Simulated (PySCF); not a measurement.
Isomers of C5H11FO3Si, one GFN2-xTB conformer each. Single-point energies are computed at PBE0/pcSseg-1 (PySCF, gas phase, no added dispersion term), electronic only.

Question: Rank them by PBE0/pcSseg-1 energy, lowest first (kJ/mol).
A. `[CH3:1][CH2:2][Si@@:3]1([F:4])[CH2:5][O:6][CH2:7][O:8][CH2:9][O:10]1` with C1–C2–Si3–F4 -53°, C2–Si3–C5–O6 123°, Si3–C5–O6–C7 -69°, C5–O6–C7–O8 57°, O6–C7–O8–C9 52°
B. `[CH3:1][CH2:2][O:3][Si@H:4]1[O:5][CH2:6][C@@H:7]([F:8])[CH2:9][O:10]1` with C1–C2–O3–Si4 -178°, C2–O3–Si4–O5 160°, O3–Si4–O5–C6 141°, Si4–O5–C6–C7 19°, O5–C6–C7–F8 178°, C6–C7–C9–O10 58°
C. `[CH3:1][CH2:2][O:3][Si@@H:4]([OH:5])[O:6][C@@H:7]1[CH2:8][C@@H:9]1[F:10]` with C1–C2–O3–Si4 -76°, C2–O3–Si4–O5 63°, O3–Si4–O5–H -177°, O3–Si4–O6–C7 -162°, Si4–O6–C7–C8 57°
D. `[CH3:1][CH2:2][C:3](=[O:4])[O:5][CH2:6][Si@@H:7]([F:8])[O:9][CH3:10]` with C1–C2–C3–O4 -48°, C2–C3–O5–C6 179°, C3–O5–C6–Si7 -13°, O5–C6–Si7–F8 -173°, C6–Si7–O9–C10 -144°
E. `[CH3:1][O:2][C@@H:3]1[O:4][SiH2:5][O:6][C@:7]1([CH3:8])[CH2:9][F:10]` with C1–O2–C3–O4 -66°, O6–C7–C9–F10 179°, O2–C3–O4–Si5 -89°, C3–O4–Si5–O6 -17°, O4–Si5–O6–C7 -4°, Si5–O6–C7–C8 -99°
F. `[CH3:1][C@@H:2]([CH2:3][F:4])[C@H:5]([O:6][SiH3:7])[C:8](=[O:9])[OH:10]` with C1–C2–C3–F4 -173°, C1–C2–C5–O6 79°, C2–C5–O6–Si7 -114°, C2–C5–C8–O9 113°, C5–C8–O10–H -178°
G. `[CH3:1][O:2][C@@H:3]1[O:4][SiH2:5][O:6][C@@:7]1([CH3:8])[CH2:9][F:10]` with C1–O2–C3–O4 -66°, O6–C7–C9–F10 66°, O2–C3–O4–Si5 -140°, C3–O4–Si5–O6 8°, O4–Si5–O6–C7 8°, Si5–O6–C7–C8 101°
H. `[CH3:1][C:2](=[O:3])[O:4][SiH2:5][O:6][C@@H:7]([CH3:8])[CH2:9][F:10]` with C1–C2–O4–Si5 176°, C2–O4–Si5–O6 171°, O4–Si5–O6–C7 73°, Si5–O6–C7–C8 -169°, O6–C7–C9–F10 73°
I. `[CH3:1][C@@H:2]([CH2:3][F:4])[C@@H:5]([O:6][SiH3:7])[C:8](=[O:9])[OH:10]` with C1–C2–C3–F4 -67°, C1–C2–C5–O6 158°, C2–C5–O6–Si7 114°, C2–C5–C8–O9 -108°, C5–C8–O10–H 180°
J. `[CH3:1][CH2:2][O:3][Si@H:4]1[O:5][CH2:6][C@H:7]([F:8])[CH2:9][O:10]1` with C1–C2–O3–Si4 -164°, C2–O3–Si4–O5 162°, O3–Si4–O5–C6 149°, Si4–O5–C6–C7 -47°, O5–C6–C7–F8 -178°, C6–C7–C9–O10 -61°

Answer: D (0.0), J (37.9), B (45.3), A (46.0), H (72.8), C (112.0), E (163.7), G (171.2), F (207.3), I (212.0).

As drawn, the lowest has an Si–F bond and an Si–C bond, which the highest lacks; the highest has an O–H bond, which the lowest lacks. Neighbours about 10 kJ/mol apart or less (CCO[Si@H]1OC[C@H](F)CO1 and CCO[Si@H]1OC[C@@H](F)CO1; CCO[Si@H]1OC[C@@H](F)CO1 and CC[Si@@]1(F)COCOCO1; CO[C@@H]1O[SiH2]O[C@]1(C)CF and CO[C@@H]1O[SiH2]O[C@@]1(C)CF; C[C@@H](CF)[C@H](O[SiH3])C(=O)O and C[C@@H](CF)[C@@H](O[SiH3])C(=O)O) can change places with a better method, another conformer or zero-point energy. CCO[Si@H]1OC[C@H](F)CO1 and CCO[Si@H]1OC[C@@H](F)CO1 are stereoisomers, 7.4 kJ/mol apart in the conformers taken. CO[C@@H]1O[SiH2]O[C@]1(C)CF and CO[C@@H]1O[SiH2]O[C@@]1(C)CF are stereoisomers, 7.5 kJ/mol apart in the conformers taken. C[C@@H](CF)[C@H](O[SiH3])C(=O)O and C[C@@H](CF)[C@@H](O[SiH3])C(=O)O are stereoisomers, 4.7 kJ/mol apart in the conformers taken. GFN2-xTB itself gives, in the same order: 71.3, 0.0, 4.4, 144.5, 75.2, 78.1, 92.4, 98.3, 209.2, 209.6. GFN2-xTB puts CCO[Si@H]1OC[C@H](F)CO1 lowest instead; measured from each level's own lowest isomer, the values differ by up to 98.5 kJ/mol (CC[Si@@]1(F)COCOCO1: 144.5 against 46.0).

Question: Which frontier levels, dipoles and rotational constants go with these structures?

Answer: 
| SMILES | HOMO (eV, PBE0/pcSseg-1) | LUMO (eV) | dipole (D) | A, B, C (MHz) |
| --- | --- | --- | --- | --- |
| CCC(=O)OC[Si@@H](F)OC | -7.97 | -0.26 | 2.96 | 2232, 636.8, 561.0 |
| CCO[Si@H]1OC[C@H](F)CO1 | -8.23 | 1.15 | 1.51 | 3132, 553.7, 514.6 |
| CCO[Si@H]1OC[C@@H](F)CO1 | -8.26 | 1.30 | 1.34 | 3481, 546.6, 502.3 |
| CC[Si@@]1(F)COCOCO1 | -7.61 | 0.89 | 2.78 | 1721, 858.1, 841.1 |
| CC(=O)O[SiH2]O[C@@H](C)CF | -7.99 | 0.27 | 3.82 | 2012, 634.5, 556.9 |
| CCO[Si@@H](O)O[C@@H]1C[C@@H]1F | -7.52 | 1.15 | 1.89 | 2705, 621.3, 578.2 |
| CO[C@@H]1O[SiH2]O[C@]1(C)CF | -8.00 | 0.42 | 1.42 | 1429, 1149, 778.4 |
| CO[C@@H]1O[SiH2]O[C@@]1(C)CF | -7.98 | 0.51 | 1.25 | 1273, 1120, 833.2 |
| C[C@@H](CF)[C@H](O[SiH3])C(=O)O | -8.06 | -0.38 | 3.23 | 1653, 770.4, 668.5 |
| C[C@@H](CF)[C@@H](O[SiH3])C(=O)O | -8.23 | -0.51 | 3.19 | 1398, 855.2, 678.9 |

Timing: 10 timed runs behind this (PBE0/pcSseg-1 NMR shielding; inputs of 21 atoms) needed 89 s to 2 min of wall time each (median 1.7 min), on one thread of Arm Neoverse N1. The hosts were shared with other jobs, which can slow a run.
